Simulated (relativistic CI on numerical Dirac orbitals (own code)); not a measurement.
Electric-dipole transitions in Ts CXIV

Calculated at this level of theory: Dirac-Coulomb-Breit CI, orbitals from a KLI potential per configuration, model QED, unscaled Slater integrals (own radial code, finite nucleus).

Configurations in the expansion (outside the closed core 1s2): 2s², 2s2p, 2p², 2p3s, 2s3s, 2p3p, 2s3p, 2s3d, 2s4s, 2s4p, 2s4d, 2s4f, 3s², 3s3p, 3p². Levels of other configurations are missing.

```tsv
λ vac (Å)	Lower	Upper	A (s⁻¹)	log gf	S velocity/length
0.3056	2s2p ³P°1 [3]	2s3d ³D2 [21]	1.28e+16	-0.05	0.99
0.4668	2s2p ³P°2 [5]	2s3d ³D3 [25]	1.08e+16	0.39	1.00
0.4696	2s2p ¹P°1 [6]	2s3d ¹D2 [26]	9.68e+15	0.20	1.00
0.8083	2s2p ³P°2 [5]	2p² ³P2 [9]	1.70e+15	-0.08	1.00
0.8107	2s3s ³S1 [11]	2p3s ³P°2 [41]	1.66e+15	-0.09	1.02
0.8115	2s² ¹S0 [1]	2s2p ¹P°1 [6]	2.17e+15	-0.19	1.01
0.8145	2s2p ³P°1 [3]	2p² ¹D2 [8]	1.65e+15	-0.09	1.02
0.8181	2s2p ¹P°1 [6]	2p² ³P2 [9]	1.63e+15	-0.09	1.01
1.2891	2s3p ³P°2 [19]	2s4d ³D3 [35]	1.15e+15	0.30	1.00
1.2902	2s3p ¹P°1 [20]	2s4d ¹D2 [37]	1.04e+15	0.11	1.00
1.2943	2s3d ³D2 [21]	2s4f ³F°3 [36]	2.33e+15	0.61	1.00
1.2943	2s3d ³D1 [22]	2s4f ³F°2 [38]	2.12e+15	0.42	1.00
1.3946	2s3d ³D3 [25]	2s4f ³F°4 [39]	2.31e+15	0.78	1.00
1.3983	2s3d ¹D2 [26]	2s4f ¹F°3 [40]	2.20e+15	0.65	1.00
2.7368	2s3s ³S1 [11]	2s3p ³P°2 [19]	2.75e+14	0.19	1.01
2.7634	2s3p ³P°1 [12]	2s3d ³D2 [21]	1.73e+14	0.00	1.00
2.7637	2p3s ³P°1 [17]	2p3p ³D2 [23]	2.36e+14	0.13	1.03
2.7698	2p3s ³P°2 [41]	2p3p ³D3 [45]	2.67e+14	0.33	1.02
6.6893	2s4s ³S1 [27]	2s4p ³P°2 [31]	6.56e+13	0.34	1.02
6.7463	2s4p ³P°1 [29]	2s4d ³D2 [33]	5.80e+13	0.30	1.03
```

Terms are leading LS components. Brackets give the number of a level in order of energy, since labels repeat. The list gives strong lines, with weight on those to low levels, among the lowest 48 of 58 levels, so that lines to higher ones, which can be the strongest, are missing. Levels whose partners in the same complex of configurations lie outside the list can be far off, and so can their lines. Rates are taken at the computed energies, electric ones in the length gauge. A velocity-to-length ratio far from 1 marks an uncertain rate.

At this charge energies of transitions that change n are usually good to better than 1 %, and those within a shell (Δn = 0) to a few per cent.

LS names give the leading component of a level, which can be under half, so a name can repeat, a term be missing and a line seem to break the LS rules.

The run behind this took 1.3 s (wall time) on one thread (processor not recorded).
